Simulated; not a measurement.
Reactions of `[SiH3][O][GeH2][O][SiH3]`.

Calculated with an electronic-structure code (gas phase, PBE0-D4/def2-TZVP geometries, no zero-point term in ΔE). CCSD(T)/CBS adds triple-zeta CCSD(T) − MP2 to the extrapolated MP2 energy (def2 sets, frozen cores). This one scheme is used for every species. For As, Ge outer-core shells are correlated without core-valence functions, which leaves a few kJ/mol of doubt a bond. Scalar relativity is left out up to krypton. One conformer a species, not always the lowest.

| reaction | CCSD(T)/CBS(def2) (kJ/mol) |
| --- | --- |
| `[SiH3][O][GeH2][O][SiH3]` + `[OH][GeH]([F])[SH]` → `[OH][GeH]([F])[S][SiH3]` + `[OH][GeH2][O][SiH3]` | ? |
| `[SiH3][O][GeH2][O][SiH3]` + `CB(C)N` → `CB(C)N[SiH3]` + `[OH][GeH2][O][SiH3]` | 61 |
| `[SiH3][O][GeH2][O][SiH3]` + `CCBO` → `CCBO[SiH3]` + `[OH][GeH2][O][SiH3]` | 16 |
| `[SiH3][O][GeH2][O][SiH3]` + `O[SiH](O)S` → `O[SiH](O)S[SiH3]` + `[OH][GeH2][O][SiH3]` | 36 |
| `[SiH3][O][GeH2][O][SiH3]` + `N[CH2][GeH3]` → `N[CH2][GeH2][SiH3]` + `[OH][GeH2][O][SiH3]` | 81 |
| `[SiH3][O][GeH2][O][SiH3]` + `SS` → `[SiH3]SS` + `[OH][GeH2][O][SiH3]` | ? |
| `[SiH3][O][GeH2][O][SiH3]` + `N[AsH2]` → `[SiH3]N[AsH2]` + `[OH][GeH2][O][SiH3]` | 45 |
| `[SiH3][O][GeH2][O][SiH3]` + `C=CCN` → `C=CCN[SiH3]` + `[OH][GeH2][O][SiH3]` | 50 |
| `[SiH3][O][GeH2][O][SiH3]` + `[OH][Zn][O][SiH3]` → `[SiH3][O][Zn][O][SiH3]` + `[OH][GeH2][O][SiH3]` | ? |
| `[SiH3][O][GeH2][O][SiH3]` + `CC[SiH2]O` → `CC[SiH2]O[SiH3]` + `[OH][GeH2][O][SiH3]` | -5 |

(1) Fill in the missing values. (Estimate.)

Largest T1 diagnostic: 0.016, for `[OH][Zn][O][SiH3]`.

Answers

(1) The calculation gave: `[SiH3][O][GeH2][O][SiH3]` + `[OH][GeH]([F])[SH]` → `[OH][GeH]([F])[S][SiH3]` + `[OH][GeH2][O][SiH3]`: +37.8 kJ/mol; `[SiH3][O][GeH2][O][SiH3]` + `SS` → `[SiH3]SS` + `[OH][GeH2][O][SiH3]`: +43.7 kJ/mol; `[SiH3][O][GeH2][O][SiH3]` + `[OH][Zn][O][SiH3]` → `[SiH3][O][Zn][O][SiH3]` + `[OH][GeH2][O][SiH3]`: -5.7 kJ/mol.

Wall times of runs on species here (4 to 15 atoms): PBE0-D4/def2-TZVP relaxation (22 runs), 4.2 to 79 s each on 2 to 8 threads, plus one NVIDIA H100 GPU for 2 of the runs; PBE0-D4/def2-TZVP vibrational analysis (18 runs), 11 s to 4.8 min each on 2 to 8 threads, plus one NVIDIA H100 GPU for one of the runs. They ran on various AMD EPYC, Arm Neoverse and Intel Xeon processors (where recorded). Some hosts and some GPUs were shared, and the program was a development build.
